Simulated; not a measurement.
An input meant for C₃H₉NdO₃ (charge 0, quartet; atoms displaced at random, 0.03 Å in each coordinate).

```yaml
crystal:
  periodic: [true, true, true]
  atoms:
    - {symbol: Nd, position_ang: [0.310024, -0.506180, -0.856045]}
    - {symbol: O, position_ang: [2.068766, 0.027393, 0.192276]}
    - {symbol: C, position_ang: [3.170354, 0.530352, 1.016915]}
    - {symbol: H, position_ang: [3.838253, 1.170143, 0.428723]}
    - {symbol: H, position_ang: [3.772493, -0.336134, 1.412849]}
    - {symbol: H, position_ang: [2.841520, 1.062086, 1.889818]}
    - {symbol: O, position_ang: [-0.764595, 1.157261, -1.607359]}
    - {symbol: C, position_ang: [-1.534872, 2.222102, -1.871599]}
    - {symbol: H, position_ang: [-1.524941, 2.417648, -3.025577]}
    - {symbol: H, position_ang: [-1.127231, 3.123446, -1.447925]}
    - {symbol: H, position_ang: [-2.622873, 2.157883, -1.701492]}
    - {symbol: O, position_ang: [-0.874204, -1.868436, 0.349036]}
    - {symbol: C, position_ang: [-1.724848, -2.581831, 1.176532]}
    - {symbol: H, position_ang: [-1.084403, -3.298799, 1.783629]}
    - {symbol: H, position_ang: [-2.447450, -3.249304, 0.611864]}
    - {symbol: H, position_ang: [-2.272357, -1.953148, 1.858999]}
basis:
  gaussian: {orbitals: def2-mTZVP}
magnetization: {spin_polarized: true, initial_magnetization: 3}
hamiltonian: {xc: {name: HF}}
correlation: {method: rpa}
scf: {lower_state_search: light}
```

```sh
$ dft run in.yaml --threads 4 --pin off --events-out ev --progress --plain --max-ram 6963MiB
```

(1) Predict how the program answers.

Results:

(1) The input was rejected before any iteration. The species is marked periodic without a cell.
```
Error: YAML parse error: error: line 2 column 3: crystal: missing field `lattice` (a structure is typed as `lattice` and `atoms`, a molecule's as `atoms` in Å alone, or read from a run's directory, `checkpoint`)
 --> <input>:2:3
1 | crystal:
2 |   periodic: [true, true, true]
3 |   atoms:
4 |     - {symbol: Nd, position_ang: [0.310024, -0.506180, -0.856045]}
```

Run time: the run behind this (16 atoms in its input) lasted 0.05 s of wall time on 4 threads of Arm Neoverse V2. The host was shared, so the time is rough. The program was a development build.
